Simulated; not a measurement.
Results of a calculation; reference values are marked as such.
Cu3+, 26 electrons, occupied as [Ar] 3d8.

Level of theory: non-relativistic Kohn-Sham, r2SCAN, spin-polarised, spherical densities, point nucleus; open shells are filled with parallel spins first; meta-GGA in the generalised Kohn-Sham scheme (a radial shooting solver on a logarithmic mesh with Libxc functionals).

Energy parts (hartree):
total: -1638.03582
kinetic: 1636.93362
electron-nucleus: -3877.49083
Hartree: 668.41679
exchange-correlation: -65.89539

Orbitals (lengths in bohr, moments of r in powers of bohr; <r^-3> diverges for s and p1/2; r(max) is where P^2 peaks):
| orbital | occ. | eigenvalue (hartree) | <1/r> | <r^-3> | <r> | r(max) |
|---|---|---|---|---|---|---|
| 1s up | 1 | -324.1355 | 28.51 | - | 0.05292 | 0.03489 |
| 1s down | 1 | -324.1357 | 28.51 | - | 0.05292 | 0.03489 |
| 2s up | 1 | -40.36588 | 6.206 | - | 0.2384 | 0.1996 |
| 2s down | 1 | -40.30174 | 6.212 | - | 0.2382 | 0.1995 |
| 2p up | 3 | -35.53026 | 6.153 | 673.4 | 0.2079 | 0.1597 |
| 2p down | 3 | -35.48273 | 6.158 | 674.7 | 0.2076 | 0.1596 |
| 3s up | 1 | -5.96951 | 1.981 | - | 0.7134 | 0.6190 |
| 3s down | 1 | -5.85330 | 1.973 | - | 0.7156 | 0.6199 |
| 3p up | 3 | -4.43738 | 1.856 | 87.31 | 0.7389 | 0.6200 |
| 3p down | 3 | -4.32118 | 1.846 | 86.20 | 0.7424 | 0.6213 |
| 3d up | 5 | -1.86792 | 1.544 | 9.199 | 0.8418 | 0.5877 |
| 3d down | 3 | -1.75508 | 1.523 | 8.968 | 0.8588 | 0.5920 |
| 4s up | 0 | -1.22112 | 0.6325 | - | 2.079 | 1.839 |
| 4s down | 0 | -1.19133 | 0.6187 | - | 2.115 | 1.868 |
| 4p up | 0 | -0.91561 | 0.5390 | 8.327 | 2.410 | 2.109 |
| 4p down | 0 | -0.89552 | 0.5267 | 7.797 | 2.455 | 2.146 |

The highest occupied level is 3d down at -47.758 eV. The electron density at the nucleus is 1.663e+04 e/bohr^3. Spin moment in Bohr magnetons: 2. The density falls to 0.001 e/bohr^3 at r = 2.62 bohr.

Cost: the calculation behind this took 0.15 s (wall time) on one thread (processor not recorded).
